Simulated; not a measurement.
A geometry optimisation was started from the structure below. Cl2HSi (intended: SMILES Cl[SiH]Cl), all coordinates scaled by 1.25.

```xyz
4

Cl    -2.0666    -1.0559    -0.1299
Si     0.0059     0.2295     0.5371
Cl     2.0722    -1.0461    -0.1668
H     -0.0115     1.8725    -0.2405
```
Charge 0, spin multiplicity 2.

Task: Where does a relaxation with PBE0/def2-TZVP, unrestricted as run take it?

Result: After 7 energy evaluations the energy has fallen by 64.4 kcal/mol and the intended bonds are there. Against the start: Newly counted as bonds: Si2–H4 (1.82 → 1.49 Å). The end point (Cs): minimum.

Final geometry:
Bonds (Å): Cl1–Si2 2.047, Si2–Cl3 2.047, Si2–H4 1.488; angles (°): Cl1–Si2–Cl3 110.3, Cl1–Si2–H4 107.9, Cl3–Si2–H4 107.9.

At the end point <S²> = 0.75. Bonds are judged by distance (1.2 times the sum of covalent radii, 1.32 for bridging hydrogen, 1.5 where pieces are held stiffly; atoms across a flat four-ring of two O, N, S or halogen bridges, and doubly bridged s-block atoms, are not joined).
